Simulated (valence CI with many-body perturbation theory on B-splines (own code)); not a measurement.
Results of a calculation; reference values are marked as such.
Sg LXXVI: what the settings do

Level of theory: configuration interaction combined with many-body perturbation theory (CI+MBPT): three valence electrons over a frozen Dirac-Fock core [Ar] 3d10, a basis of 6 s, 6 p, 5 d, 3 f, 1 g functions for each j, with the one-electron correlation potential Σ1 (screened to all orders), the two-electron term Σ2, the three-electron term Σ3, Breit, model QED; selected single and double excitations, second order for the rest, scaled by the run's own slope (own B-spline code, finite nucleus).

No measured spectrum was set against this ion. As an estimate, large intervals hold to a few tenths of a per cent, small ones and those within an open d or f shell to about a per cent.

The reference run has the lowest level (4s^2 4p1/2) J=1/2 and an ionisation energy of 6570.67 eV. Its largest variational space holds 3026 state functions.

Levels are named by their leading jj configuration (3d3/2^4 stands for four electrons in 3d with j = 3/2), which in mixed levels can hold well under half, so a name can repeat and another be missing. Letters in brackets count levels of one name in rising energy.

```tsv
Level	Reference (cm⁻¹)	Shift (cm⁻¹)
(4s 4p1/2^2) J=1/2	1554790	-250
(4s^2 4p3/2) J=3/2	5625990	-525
(4s 4p1/2 4p3/2) J=3/2 [a]	6982310	-1145
(4s 4p1/2 4p3/2) J=5/2	7103390	-944
(4s 4p1/2 4p3/2) J=3/2 [b]	7252780	-748
(4s 4p1/2 4p3/2) J=1/2	7277020	-730
(4s^2 4d3/2) J=3/2	7917340	-323
(4p1/2^2 4p3/2) J=3/2	8798920	-1142
(4s^2 4d5/2) J=5/2	8954590	-504
(4s 4p1/2 4d3/2) J=3/2 [a]	9155570	-1273
(4s 4p1/2 4d3/2) J=5/2	9273410	-1015
(4s 4p1/2 4d3/2) J=1/2	9448360	-640
```

The ionisation energy moves by -0.23 eV.

Question: Which of these changes was made?
A. natural orbitals for correlation on → off
B. three-electron term on → off
C. correlating orbitals by l 3 3 3 2 1 → 4 4 3 0 0; three-electron term on → off
D. scale of Σ1 1 → 0

Answer: A. natural orbitals for correlation on → off.

Time and hardware: 5 timed runs behind this needed 22 to 34 s of wall time each (median 26 s), on one thread of Intel Xeon Platinum 8375C (Ice Lake). The hosts were shared with other jobs.
